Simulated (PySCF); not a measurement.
[Pd(CO)Cl3]-: computed shieldings and shifts

[Pd(CO)Cl3]-, [CCl3OPd]-, point group C2v.

Bonds: Pd1-C2 1.856 Å, Pd1-Cl4 2.338 Å, Pd1-Cl5 2.308 Å, Pd1-Cl6 2.339 Å, C2-O3 1.139 Å.

Total charge -1.

GIAO calculations in PySCF 2.14.0 with density-fitted response routines on the PBE0-D3(BJ)/def2-SVP structure: isolated species, scalar relativity only through the core potential, equivalent atoms averaged; basis pcSseg-1 (def2-TZVP on Pd).

**Question.** Give the isotropic shieldings (ppm) with KT2, PBE0.

**Answer.** 
```json
{"atoms": "Cl5", "environment": "chlorine bonded to Pd", "KT2": "767", "PBE0": "911"}
{"atoms": "Cl4/Cl6", "environment": "chlorine bonded to Pd", "KT2": "971", "PBE0": "1107"}
{"atoms": "O3", "environment": "oxygen bonded to C", "KT2": "-14.0", "PBE0": "-46.6"}
{"atoms": "C2", "environment": "carbon bonded to O, Pd", "KT2": "16.3", "PBE0": "-10.9"}
{"atoms": "HOMO–LUMO gap (eV)", "environment": "–", "KT2": "2.32", "PBE0": "4.48"}
```

**Question.** And the chemical shifts, against references computed in the same way?

**Answer.** 
```csv
atoms,"nucleus, reference",KT2,PBE0
Cl5,"³⁵Cl, HCl",176,33
Cl4/Cl6,"³⁵Cl, HCl",-28,-164
O3,"¹⁷O, H2O",344.7,381.2
C2,"¹³C, TMS",167.0,195.3
```

**Question.** Which part of the shielding of Cl5 depends on the functional?

**Answer.** Diamagnetic: KT2 1150, PBE0 1147 ppm; paramagnetic: KT2 -383, PBE0 -237 ppm. The diamagnetic part, set mainly by inner electrons, hardly moves; the paramagnetic part goes with low-lying magnetically allowed excitations and carries the spread.

Pd is described by an effective core potential, so it has no shielding of its own here; spin–orbit effects on the atoms bonded to it, which can be large, are absent, and the values of these neighbours are rough. Unscaled 17O shifts of doubly bonded oxygen tend to come out too high, by tens of ppm or more. Experimental scales use liquid or dissolved standards, which lie at an offset from isolated H2O (liquid H2O: subtract about 36 ppm).

Wall time of the runs with 6 atoms in the input: PBE0/pcSseg-1 Pd:def2-TZVP NMR shielding, 14 s; KT2/pcSseg-1 Pd:def2-TZVP NMR shielding, 19 s. They ran on one thread (processor not recorded). This isn't a like-for-like benchmark.
